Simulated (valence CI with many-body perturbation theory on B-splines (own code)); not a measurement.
# Energy levels of Bk XCIII

Level of theory: configuration interaction combined with many-body perturbation theory (CI+MBPT): three valence electrons over a frozen Dirac-Fock core [He], radial functions for each j: 11 s, 11 p, 9 d, 7 f, 5 g, 2 h, 1 i, with the one-electron correlation potential Σ1 (screened to all orders), the two-electron term Σ2, the three-electron term Σ3, Breit, model QED; selected single and double excitations, second order for the rest (own B-spline code, finite nucleus).

No measured spectrum was set against this ion. As an estimate, large intervals hold to a few tenths of a per cent, small ones and those within an open d or f shell to about a per cent.

Levels 91 to 119 of 119, with energies above the lowest level, (2s^2 2p1/2) J=1/2. "Leading %" is the weight of the configuration and term that name the level; weights of strongly mixed levels are sums over their largest components and can fall short. In the jj column 3d3/2^4 stands for four electrons in 3d with j = 3/2. Lifetimes count E1, E2, E3, M1 and M2 decay at the calculated energies, and are blank where another channel may lead or the interval is too uncertain; long ones can be off by a factor of two.

```csv
No.,Configuration,Term,J,E (eV),Leading %,Second component,Lifetime,Leading jj
91,2p2 3p,4S°,3/2,28521,30,26 % 2p2 3p 2P°,623 as,2p1/2 2p3/2 3p3/2 (90 %)
92,2p2 3p,2D°,5/2,28534,56,12 % 2p2 3p 2F°,601 as,2p1/2 2p3/2 3p3/2 (83 %)
93,2s 2p 3d,2D°,3/2,28535,32,28 % 2s 2p 3d 2P°,258 as,2s 2p3/2 3d5/2 (82 %)
94,2p2 4s,4P,1/2,28540,44,32 % 2p2 4s 2S,1.08 fs,2p1/2^2 4s (98 %)
95,2s 2p 3d,2P°,1/2,28551,56,26 % 2p2 3p 2P°,249 as,2s 2p3/2 3d5/2 (68 %)
96,2p2 3d,4F,5/2,28554,50,40 % 2p2 3d 2F,1.22 fs,2p1/2 2p3/2 3d3/2 (100 %)
97,2p2 3d,4F,3/2,28557,43,25 % 2p2 3d 2P,478 as,2p1/2 2p3/2 3d3/2 (100 %)
98,2p2 3d,2G,7/2,28569,58,25 % 2p2 3d 2F,2.41 fs,2p1/2 2p3/2 3d3/2 (100 %)
99,2p2 3d,4D,1/2,28569,77,16 % 2p2 3d 2P,739 as,2p1/2 2p3/2 3d3/2 (100 %)
100,2p2 3p,2P°,1/2,28573,43,22 % 2s 2p 3d 2P°,408 as,2p1/2 2p3/2 3p3/2 (50 %)
101,2p2 4p,2P°,1/2,28588,35,28 % 2p2 4p 4D°,597 as,2p1/2^2 4p1/2 (74 %)
102,2p2 3d,2D,5/2,28589,38,30 % 2p2 3d 2F,146 as,2p1/2 2p3/2 3d3/2 (99 %)
103,2p2 3d,2D,3/2,28596,48,19 % 2p2 3d 2P,143 as,2p1/2 2p3/2 3d3/2 (100 %)
104,2p2 3d,2P,1/2,28613,40,29 % 2p2 3d 4P,144 as,2p1/2 2p3/2 3d3/2 (100 %)
105,2s 2p 3d,2F°,7/2,28621,71,14 % 2s 2p 3d 4F°,718 as,2s 2p3/2 3d5/2 (95 %)
106,2s 2p 3d,2D°,5/2,28644,50,19 % 2s2 4f 2F°,170 as,2s 2p3/2 3d5/2 (80 %)
107,2s2 4d,2D,5/2,28645,98,,464 as,2s^2 4d5/2 (98 %)
108,2s 2p 3d,2P°,3/2,28653,69,9 % 2s 2p 3d 4D°,201 as,2s 2p3/2 3d5/2 (99 %)
109,2s2 4f,2F°,5/2,28666,79,11 % 2s 2p 3d 2D°,391 as,2s^2 4f5/2 (79 %)
110,2s2 4f,2F°,7/2,28739,94,,772 as,2s^2 4f7/2 (94 %)
111,2s 2p 4p,4P,3/2,28746,30,27 % 2s 2p 4p 4D,2.32 fs,2s 2p1/2 4p3/2 (100 %)
112,2s 2p 4d,4F°,3/2,28772,57,16 % 2s 2p 4d 2D°,763 as,2s 2p1/2 4d3/2 (100 %)
113,2s 2p 4p,2D,5/2,28786,43,40 % 2s 2p 4p 4D,5.32 fs,2s 2p1/2 4p3/2 (100 %)
114,2s 2p 4p,2D,3/2,28787,39,26 % 2s 2p 4p 2P,1.43 fs,2s 2p1/2 4p3/2 (100 %)
115,2s 2p 4p,2P,1/2,28789,44,21 % 2s 2p 4p 2S,1.04 fs,2s 2p1/2 4p3/2 (99 %)
116,2s 2p 4d,2F°,5/2,28810,38,36 % 2s 2p 4d 4F°,1.37 fs,2s 2p1/2 4d3/2 (100 %)
117,2s 2p 4d,2D°,3/2,28817,28,22 % 2s 2p 4d 2P°,385 as,2s 2p1/2 4d3/2 (100 %)
118,2s 2p 4d,4D°,1/2,28821,51,43 % 2s 2p 4d 2P°,329 as,2s 2p1/2 4d3/2 (100 %)
119,2p2 3d,4D,7/2,28914,46,37 % 2p2 3d 4F,4.55 fs,2p1/2 2p3/2 3d5/2 (97 %)
```

Timing: the run behind this took 1.9 min of wall time on one thread of Arm Neoverse V2. The host was shared with other jobs, which can slow a run.
